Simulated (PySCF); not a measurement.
C₄H₆Cl₂N₂Pd, charge +1, doublet, at a GFN2-xTB geometry (such geometries of metal compounds can be far from the true shape) (the multiplicity is a formal guess) (all electrons, no relativity).

Here is a job for PySCF.
```python
from pyscf import gto, scf, dft

mol = gto.Mole()
mol.atom = '''
    Pd   -0.000529    0.000162    0.001382
    Cl    2.060392   -0.859301   -0.049276
    Cl   -2.061201    0.859787    0.055204
    C     1.727876    4.143338    0.008746
    C     1.184363    2.839494    0.007356
    N     0.741007    1.777636    0.006486
    H     2.209890    4.343441   -0.949791
    H     2.467315    4.234314    0.806281
    H     0.933797    4.874384    0.170260
    C    -1.724395   -4.144758   -0.022260
    C    -1.182805   -2.840145   -0.013620
    N    -0.741708   -1.777351   -0.006149
    H    -2.625545   -4.174762    0.592705
    H    -0.993755   -4.850673    0.376475
    H    -1.978965   -4.431981   -1.043945
'''
mol.basis = '3-21g'
mol.charge = 1
mol.spin = 1
mol.verbose = 4
mol.build()

mf = dft.UKS(mol)
mf.xc = 'mn15'
mf.kernel()
```

Q: Estimate the total energy that PySCF with MN15/3-21G returns for this input.

A: -6095.8843 Eh

Q: What is the computed <S^2> (MN15/3-21G)?

A: 0.751

Q: Estimate the HOMO energy that MN15/3-21G returns for this input.

A: -12.65 eV

Q: Give the Mulliken (on the basis functions themselves) charges in atom order at the level MN15/3-21G.

A: Pd1 0.63, Cl2 -0.18, Cl3 -0.18, C4 -0.58, C5 0.62, N6 -0.62, H7 0.31, H8 0.31, H9 0.31, C10 -0.58, C11 0.62, N12 -0.62, H13 0.31, H14 0.31, H15 0.31

These values belong to the state on which the SCF converged, which isn't shown to be the lowest.
